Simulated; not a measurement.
`N#C[SiH2][GaH2]` + H₂Se → `[GaH2][SeH]` + `N#C[SiH3]`  (cleavage of the Ga–Si bond)

Calculated with an electronic-structure code (gas phase, PBE0-D4/def2-TZVP geometries, no zero-point term in ΔE). CCSD(T)/CBS adds triple-zeta CCSD(T) − MP2 to the extrapolated MP2 energy (def2 sets, frozen cores). This one scheme is used for every species. Functionals use def2-TZVPP. For Ga, Se outer-core shells are correlated without core-valence functions, which leaves a few kJ/mol of doubt a bond. Scalar relativity is left out up to krypton.

CCSD(T)/CBS gives -101.7 kJ/mol.

Task: Another level gave -93.2 kJ/mol. Which?
A. CAM-B3LYP-D4/def2-TZVPP
B. PBE0-D4/def2-TZVPP
C. revPBE-D4/def2-TZVPP
D. B2PLYP/def2-TZVPP

Result: B. PBE0-D4 -93.2, B2PLYP -103.3, CAM-B3LYP-D4 -98.3, revPBE-D4 -88.1 kJ/mol.

Task: What do rigid-rotor, harmonic-oscillator terms from PBE0-D4/def2-TZVP frequencies (298.15 K, 1 bar) make of the CCSD(T)/CBS value? (Estimate.)

Result: the program gave: ΔZPE = +6.3 kJ/mol, ΔH = -98.8 kJ/mol, ΔS = -19 J/(mol·K), ΔG = -93.0 kJ/mol. Modes under 50 cm⁻¹ make the entropy rough.

Largest T1 diagnostic among the species: 0.014.

In def2-TZVPP, CCSD(T) changes the Hartree–Fock value by +12.4 kJ/mol (the triples alone add +0.2 kJ/mol) and MP2 changes it by +4.5 kJ/mol. Leaving LDA and LC-ωPBE aside and taking each functional with its dispersion term where it has one, the values spread over 15.2 kJ/mol, from B2PLYP to revPBE-D4.

CCSD(T)/CBS has its own doubt, a few kJ/mol and more with outer-core shells, so smaller differences from it don't rank the levels.

Wall times of runs on species here (3 to 8 atoms): LC-wPBE/def2-TZVPP single point (3 runs), 0.72 to 4 s each; PBE0-D4/def2-TZVPP single point (4 runs), 0.56 to 4.4 s each; B3LYP-D4/def2-TZVPP single point (4 runs), 0.81 to 7 s each; PBE0-D4/def2-TZVP vibrational analysis (4 runs), 4.5 s to 2.8 min each. They ran on 2 to 4 threads of various AMD EPYC and Arm Neoverse processors (where recorded). Some hosts were shared, so the times are rough. The program was a development build.
